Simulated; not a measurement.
The hassium anion Hs- inside a hard spherical wall (all orbitals vanish at R), configuration held at [Rn] 5f14 6d7 7s2 and not refilled when levels cross. Method: scalar-relativistic Kohn-Sham, r2SCAN, spin-unpolarised, spherical densities, finite nucleus; meta-GGA in the generalised Kohn-Sham scheme; Fermi nuclear charge, rms radius 5.97 fm (estimated from 0.836 A^(1/3) + 0.57 fm); computed with a radial shooting solver on a logarithmic mesh with Libxc functionals. Eigenvalues in eV, with the zero of energy where the potential of the charges vanishes at infinity; a dash marks a level that is unbound or too diffuse for the functional's potential to be trusted. A positive occupied level is held by the wall or, in an anion where self-interaction has pushed it up, behind a barrier. The pressure on the wall is -dE/dV.

\begin{tabular}{lrrrrrrrrr}
R (bohr) & E (hartree) & kinetic (hartree) & e(6p) & e(5f) & e(7s) & e(6d) & e(7p, empty) & e(7d, empty) & pressure (GPa) \\ \hline
20 & -42530.5687 & 54628.331 & -40.727 & -36.042 & -1.465 & 1.819 & 2.468 & 2.858 & 0.000171 \\
15 & -42530.5685 & 54628.330 & -40.652 & -35.966 & -1.407 & 1.887 & 3.226 & 4.189 & 0.00103 \\
12 & -42530.5678 & 54628.331 & -40.554 & -35.866 & -1.335 & 1.974 & 3.778 & 5.662 & 0.00728 \\
10 & -42530.5659 & 54628.339 & -40.384 & -35.694 & -1.213 & 2.122 & 4.313 & 7.383 & 0.0424 \\
7 & -42530.5385 & 54628.496 & -39.263 & -34.544 & -0.378 & 3.097 & 6.394 & 13.438 & 1.36 \\
6 & -42530.4868 & 54628.778 & -37.996 & -33.226 & 0.646 & 4.197 & 8.391 & 18.156 & 5.58 \\
4 & -42529.7133 & 54632.237 & -29.536 & -24.022 & 9.655 & 12.144 & 23.702 & 46.272 & 165 \\
3.5 & -42528.8625 & 54635.724 & -24.375 & -18.127 & 17.196 & 17.728 & 35.813 & 65.175 & 469 \\
3 & -42526.8908 & 54643.710 & -16.110 & -8.493 & 32.249 & 27.707 & 58.873 & 98.038 & 1560 \\
2 & -42504.5861 & 54730.782 & 35.457 & 45.148 & 155.49 & 97.304 & 223.13 & 301.32 & 35500 \\
\end{tabular}

Timing: 10 timed runs behind this needed 0.15 to 0.23 s of wall time each (median 0.16 s), on one thread of Arm Neoverse V2. The hosts were shared, so the times are rough.
